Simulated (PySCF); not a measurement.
**Basis-set dependence of population analyses: `FC(F)(Cl)CBCl`**

Species: C2H3BCl2F2.
Bonds: F1–C2, C2–F3, C2–Cl4, C2–C5, C5–B6, B6–Cl7. Hydrogens: H8, H9 on C5; H10 on B6.

PBE0 throughout (PySCF), one geometry, spherical d and f functions. The structure is a single PBE0-D3(BJ)/def2-SVP conformer in the gas phase; no vibrational or solvent corrections. Atoms taken as equivalent share a column and are averaged. The first 7 of 8 kinds of atom are listed.

Mulliken charges (e):

```json
{"basis": "STO-3G", "functions": "46", "F1/F3": "-0.077", "C2": "+0.271", "Cl4": "-0.181", "C5": "-0.269", "B6": "+0.264", "Cl7": "-0.161", "H8/H9": "+0.120"}
{"basis": "6-31G", "functions": "77", "F1/F3": "-0.265", "C2": "+0.283", "Cl4": "+0.120", "C5": "-0.530", "B6": "+0.179", "Cl7": "-0.067", "H8/H9": "+0.243"}
{"basis": "pcSseg-0", "functions": "77", "F1/F3": "-0.311", "C2": "+0.454", "Cl4": "+0.049", "C5": "-0.825", "B6": "+0.413", "Cl7": "-0.203", "H8/H9": "+0.306"}
{"basis": "6-31G*", "functions": "112", "F1/F3": "-0.285", "C2": "+0.553", "Cl4": "-0.025", "C5": "-0.553", "B6": "+0.163", "Cl7": "-0.103", "H8/H9": "+0.237"}
{"basis": "cc-pVDZ", "functions": "121", "F1/F3": "-0.154", "C2": "+0.242", "Cl4": "-0.076", "C5": "-0.073", "B6": "+0.077", "Cl7": "-0.079", "H8/H9": "+0.092"}
{"basis": "def2-SVP", "functions": "121", "F1/F3": "-0.176", "C2": "+0.350", "Cl4": "-0.116", "C5": "-0.126", "B6": "+0.094", "Cl7": "-0.067", "H8/H9": "+0.101"}
{"basis": "aug-cc-pVDZ", "functions": "196", "F1/F3": "-0.465", "C2": "+0.843", "Cl4": "-0.174", "C5": "+0.490", "B6": "-0.247", "Cl7": "-0.248", "H8/H9": "-0.175"}
{"basis": "6-311+G(2d,p)", "functions": "223", "F1/F3": "-0.209", "C2": "+0.218", "Cl4": "+0.095", "C5": "-0.534", "B6": "+0.397", "Cl7": "-0.235", "H8/H9": "+0.210"}
{"basis": "def2-TZVP", "functions": "247", "F1/F3": "-0.146", "C2": "+0.373", "Cl4": "-0.108", "C5": "-0.313", "B6": "+0.071", "Cl7": "-0.107", "H8/H9": "+0.160"}
{"basis": "cc-pVTZ", "functions": "260", "F1/F3": "-0.150", "C2": "+0.407", "Cl4": "-0.142", "C5": "-0.242", "B6": "+0.064", "Cl7": "-0.072", "H8/H9": "+0.131"}
{"basis": "IGLO-III", "functions": "293", "F1/F3": "-0.184", "C2": "+0.234", "Cl4": "+0.062", "C5": "-0.427", "B6": "+0.284", "Cl7": "-0.072", "H8/H9": "+0.165"}
{"basis": "pcSseg-2", "functions": "308", "F1/F3": "-0.233", "C2": "+0.581", "Cl4": "-0.140", "C5": "-0.250", "B6": "+0.273", "Cl7": "-0.147", "H8/H9": "+0.084"}
```

IAO charges (e):

```csv
basis,functions,F1/F3,C2,Cl4,C5,B6,Cl7,H8/H9
STO-3G,46,-0.103,+0.304,-0.120,-0.438,+0.097,-0.017,+0.177
6-31G,77,-0.249,+0.514,-0.078,-0.462,+0.116,-0.037,+0.202
pcSseg-0,77,-0.242,+0.512,-0.085,-0.464,+0.116,-0.034,+0.200
6-31G*,112,-0.265,+0.578,-0.094,-0.458,+0.140,-0.046,+0.191
cc-pVDZ,121,-0.266,+0.580,-0.094,-0.457,+0.134,-0.044,+0.191
def2-SVP,121,-0.268,+0.579,-0.088,-0.452,+0.133,-0.036,+0.188
aug-cc-pVDZ,196,-0.275,+0.586,-0.088,-0.461,+0.138,-0.047,+0.196
"6-311+G(2d,p)",223,-0.276,+0.582,-0.083,-0.463,+0.136,-0.044,+0.197
def2-TZVP,247,-0.278,+0.590,-0.085,-0.465,+0.137,-0.044,+0.196
cc-pVTZ,260,-0.276,+0.591,-0.089,-0.465,+0.138,-0.046,+0.196
IGLO-III,293,-0.278,+0.583,-0.080,-0.464,+0.133,-0.041,+0.197
pcSseg-2,308,-0.278,+0.589,-0.085,-0.466,+0.137,-0.045,+0.196
```

Problem. Which scheme is steadiest as the basis changes?

Solution. Largest range over the bases for any column: IAO 0.29 e, Mulliken 1.31 e. IAO charges move least and Mulliken charges most, counted in e. Without the minimal STO-3G basis the ranges are IAO 0.08, Mulliken 1.31 e.

Problem. How much do the charges still move between the two largest bases, IGLO-III and pcSseg-2?

Solution. At most, over all atoms: Mulliken 0.347 e, IAO 0.006 e.

Problem. What do the same runs give for the total energy, the frontier levels and the dipole moment?

Solution. 
```json
{"basis": "STO-3G", "energy (Eh)": "-1208.2873", "HOMO (eV)": "-6.78", "LUMO (eV)": "0.42", "μ (D)": "1.16"}
{"basis": "6-31G", "energy (Eh)": "-1222.2213", "HOMO (eV)": "-8.95", "LUMO (eV)": "-1.84", "μ (D)": "1.41"}
{"basis": "pcSseg-0", "energy (Eh)": "-1220.6258", "HOMO (eV)": "-9.11", "LUMO (eV)": "-2.04", "μ (D)": "1.37"}
{"basis": "6-31G*", "energy (Eh)": "-1222.3321", "HOMO (eV)": "-8.76", "LUMO (eV)": "-1.65", "μ (D)": "1.20"}
{"basis": "cc-pVDZ", "energy (Eh)": "-1222.4047", "HOMO (eV)": "-8.75", "LUMO (eV)": "-1.71", "μ (D)": "1.36"}
{"basis": "def2-SVP", "energy (Eh)": "-1221.8631", "HOMO (eV)": "-8.73", "LUMO (eV)": "-1.67", "μ (D)": "1.52"}
{"basis": "aug-cc-pVDZ", "energy (Eh)": "-1222.4330", "HOMO (eV)": "-8.88", "LUMO (eV)": "-1.88", "μ (D)": "1.38"}
{"basis": "6-311+G(2d,p)", "energy (Eh)": "-1222.4998", "HOMO (eV)": "-8.89", "LUMO (eV)": "-1.89", "μ (D)": "1.48"}
{"basis": "def2-TZVP", "energy (Eh)": "-1222.5320", "HOMO (eV)": "-8.85", "LUMO (eV)": "-1.82", "μ (D)": "1.44"}
{"basis": "cc-pVTZ", "energy (Eh)": "-1222.5313", "HOMO (eV)": "-8.84", "LUMO (eV)": "-1.81", "μ (D)": "1.39"}
{"basis": "IGLO-III", "energy (Eh)": "-1222.5288", "HOMO (eV)": "-8.83", "LUMO (eV)": "-1.80", "μ (D)": "1.49"}
{"basis": "pcSseg-2", "energy (Eh)": "-1222.5476", "HOMO (eV)": "-8.90", "LUMO (eV)": "-1.88", "μ (D)": "1.45"}
```

The dipole is fixed by the density alone, so its range of 0.36 D shows that the density itself changes with the basis, not only its division among atoms.

Time and hardware: 12 timed runs behind this (inputs of 10 atoms) took 3.7 to 57 s of wall time each (median 22 s), on one thread of Arm Neoverse V1. For example: PBE0/STO-3G NMR shielding, 3.7 s; PBE0/6-31G NMR shielding, 7.5 s; PBE0/cc-pVDZ NMR shielding, 13 s; PBE0/6-311+G(2d,p) NMR shielding, 37 s; PBE0/def2-TZVP NMR shielding, 49 s; PBE0/pcSseg-2 NMR shielding, 57 s. The times give a sense of scale, and aren't a controlled comparison. The hosts were shared with other jobs.
